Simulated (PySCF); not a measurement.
Calculation: PBE0-D4/def2-TZVP (PySCF).

```python
import json, numpy as np
from pyscf import gto, dft
from fastk import lowrank_exchange
atoms = """
Cl     1.859570    -0.340724    -0.000005
Ga    -0.008959     0.741389    -0.000001
Cl    -1.855891    -0.377221     0.000006
"""
def scf(charge, spin, dm0=None):
    mol = gto.M(atom=atoms, basis='def2-tzvp', ecp={}, charge=charge, spin=spin, verbose=4, max_memory=5040)
    mf = dft.KS(mol, xc='pbe0').density_fit(auxbasis="def2-universal-jkfit")
    mf.disp = 'd4'
    mf.grids.level = 3
    mf.conv_tol = 1e-8
    mf.max_cycle = 60
    mf.kernel(dm0)
    if not mf.converged:
        mf = mf.newton().run(mf.mo_coeff, mf.mo_occ).undo_soscf()
    return mf
mf = scf(0, 1)
lowrank_exchange(mf)  # same exchange matrices as the stock routine, built faster for response steps
mo, _, stable, _ = mf.stability(return_status=True)
if not stable:
    mf.kernel(mf.make_rdm1(mo, mf.mo_occ))
e, occ = np.ravel(mf.mo_energy), np.ravel(mf.mo_occ)
ev = 27.211386245988
occupied, empty = np.sort(e[occ > 0]) * ev, np.sort(e[occ == 0]) * ev
print("highest occupied levels (eV):", np.round(occupied[-6:], 3))
print("lowest empty levels (eV):", np.round(empty[:6], 3))
res = dict(converged=bool(mf.converged), energy=mf.e_tot, dispersion=float(mf.get_dispersion()) if mf.do_disp() else 0.0, nlc=bool(mf.do_nlc()), nao=mf.mol.nao, cycles=mf.cycles,
           occupied=occupied[-8:].tolist(), empty=empty[:8].tolist(), dipole=mf.dip_moment().tolist(), s2=float(mf.spin_square()[0]),
           mulliken=mf.mulliken_pop(verbose=3)[1].tolist(), meta_lowdin=mf.mulliken_meta(verbose=3)[1].tolist())
res["spin_pop"] = mf.mulliken_spin_pop(verbose=3)[1].tolist()
json.dump(res, open("result.json", "w"))
```

Output (fastk is a local helper that only speeds up exchange builds; the second block of atomic charges is the meta-Löwdin one):

```
nuclear repulsion = 299.466313288189
number of shells = 42
number of NR pGTOs = 226
number of NR cGTOs = 122
basis = def2-tzvp
ecp = {}

******** <class 'pyscf.df.df_jk.DFUKS'> ********
method = DFUKS
initial guess = minao
damping factor = 0
level_shift factor = 0
DIIS = <class 'pyscf.scf.diis.CDIIS'>
diis_start_cycle = 1
diis_space = 8
diis_damp = 0
SCF conv_tol = 1e-08
SCF conv_tol_grad = None
SCF max_cycles = 60
direct_scf = False
number electrons alpha = 33  beta = 32
XC library pyscf.dft.libxc version 7.1.2
    S. Lehtola, C. Steigemann, M. J. T. Oliveira, and M. A. L. Marques,  SoftwareX 7, 1–5 (2018)
XC functionals = pbe0
    C. Adamo and V. Barone,  J. Chem. Phys. 110, 6158 (1999)
    M. Ernzerhof and G. E. Scuseria,  J. Chem. Phys. 110, 5029 (1999)
radial grids:
    Treutler-Ahlrichs [JCP 102, 346 (1995); DOI:10.1063/1.469408] (M4) radial grids

becke partition: Becke, JCP 88, 2547 (1988); DOI:10.1063/1.454033
grids dens level: 3
symmetrized grids: False
small_rho_cutoff = 0
tot grids = 58664
******** <class 'pyscf.df.df.DF'> ********
auxbasis = def2-universal-jkfit
Calc dispersion correction with DFTD4.
Parameters: xc=pbe0, atm=True
init E= -2844.42825595767
  alpha nocc = 33  HOMO = -0.194924413200678  LUMO = -0.054138822212856
  beta  nocc = 32  HOMO = -0.378529491492988  LUMO = -0.194924413200678

WARN: HOMO -0.194924413200678 >= LUMO -0.194924413200678

cycle= 1 E= -2844.71780136772  delta_E= -0.29  |g|= 0.566  |ddm|= 1.26
  alpha nocc = 33  HOMO = -0.266495988324753  LUMO = -0.0867106585424082
  beta  nocc = 32  HOMO = -0.285203489023327  LUMO = -0.18688668786529
  HOMO = -0.266495988325  LUMO = -0.186886687865  gap/eV = 2.16628
cycle= 2 E= -2844.59489818497  delta_E= 0.123  |g|= 0.865  |ddm|=    1
  alpha nocc = 33  HOMO = -0.254430694067366  LUMO = -0.0478057945625991
  beta  nocc = 32  HOMO = -0.335981709486685  LUMO = -0.152618461570814
  HOMO = -0.254430694067  LUMO = -0.152618461571  gap/eV = 2.77045
cycle= 3 E= -2844.81069153606  delta_E= -0.216  |g|= 0.0434  |ddm|= 0.581
  alpha nocc = 33  HOMO = -0.260646954059915  LUMO = -0.0522438794272659
  beta  nocc = 32  HOMO = -0.335811951657564  LUMO = -0.153260677656668
  HOMO = -0.26064695406  LUMO = -0.153260677657  gap/eV = 2.92213
cycle= 4 E= -2844.81127108482  delta_E= -0.00058  |g|= 0.0227  |ddm|= 0.0543
  alpha nocc = 33  HOMO = -0.259741016953566  LUMO = -0.0496066146524115
  beta  nocc = 32  HOMO = -0.337776215124121  LUMO = -0.149298907724244
  HOMO = -0.259741016954  LUMO = -0.149298907724  gap/eV = 3.00528
cycle= 5 E= -2844.81159448251  delta_E= -0.000323  |g|= 0.0039  |ddm|= 0.0259
  alpha nocc = 33  HOMO = -0.260049874856193  LUMO = -0.0496499448363892
  beta  nocc = 32  HOMO = -0.337066815053442  LUMO = -0.148671399438644
  HOMO = -0.260049874856  LUMO = -0.148671399439  gap/eV = 3.03076
cycle= 6 E= -2844.81160758662  delta_E= -1.31e-05  |g|= 0.00118  |ddm|= 0.00806
  alpha nocc = 33  HOMO = -0.260248218508593  LUMO = -0.0497661409948584
  beta  nocc = 32  HOMO = -0.337323416683451  LUMO = -0.148722884671461
  HOMO = -0.260248218509  LUMO = -0.148722884671  gap/eV = 3.03476
cycle= 7 E= -2844.81160846497  delta_E= -8.78e-07  |g|= 0.000308  |ddm|= 0.00159
  alpha nocc = 33  HOMO = -0.260245520799838  LUMO = -0.0497597092927116
  beta  nocc = 32  HOMO = -0.337282933904955  LUMO = -0.148671215379188
  HOMO = -0.2602455208  LUMO = -0.148671215379  gap/eV = 3.03609
cycle= 8 E= -2844.81160857148  delta_E= -1.07e-07  |g|= 6.4e-05  |ddm|= 0.000736
  alpha nocc = 33  HOMO = -0.260247107826697  LUMO = -0.0497634097749007
  beta  nocc = 32  HOMO = -0.337284880726117  LUMO = -0.148669421974354
  HOMO = -0.260247107827  LUMO = -0.148669421974  gap/eV = 3.03618
cycle= 9 E= -2844.81160857888  delta_E= -7.4e-09  |g|= 3.31e-05  |ddm|= 0.000185
  alpha nocc = 33  HOMO = -0.260246864444518  LUMO = -0.0497611619505989
  beta  nocc = 32  HOMO = -0.337278812253486  LUMO = -0.148669085449754
  HOMO = -0.260246864445  LUMO = -0.14866908545  gap/eV = 3.03619
Extra cycle  E= -2844.81160857927  delta_E= -3.97e-10  |g|= 2.86e-05  |ddm|= 5.22e-05
converged SCF energy = -2844.81160857927  <S^2> = 0.75325928  2S+1 = 2.0032566
uhf_internal: lowest eigs of H = [0.24384751 0.25514183 0.28892019]
<class 'pyscf.df.df_jk.DFUKS'> wavefunction is stable in the internal stability analysis
highest occupied levels (eV): [-9.672 -9.404 -9.349 -9.258 -9.178 -7.082]
lowest empty levels (eV): [-4.045 -2.025 -1.354  0.168  0.616  0.849]
Calc dispersion correction with DFTD4.
Parameters: xc=pbe0, atm=True
Dipole moment(X, Y, Z, Debye): -0.01727,  1.76614, -0.00000
 ** Mulliken atomic charges   ( Nelec_alpha | Nelec_beta ) **
charge of  0Cl =     -0.24699  (     8.69216      8.55483 )
charge of  1Ga =      0.49399  (    15.61567     14.89033 )
charge of  2Cl =     -0.24700  (     8.69217      8.55483 )
 ** Mulliken pop alpha/beta on meta-lowdin orthogonal AOs **
 ** Mulliken atomic charges   ( Nelec_alpha | Nelec_beta ) **
charge of  0Cl =     -0.25754  (     8.69850      8.55904 )
charge of  1Ga =      0.51510  (    15.60299     14.88191 )
charge of  2Cl =     -0.25755  (     8.69851      8.55904 )
 ** Mulliken Spin Density (per atom)  **
spin density of  0 Cl =      0.13733
spin density of  1 Ga =      0.72534
spin density of  2 Cl =      0.13733
```

Cost: about 60 core-seconds (a rough figure).
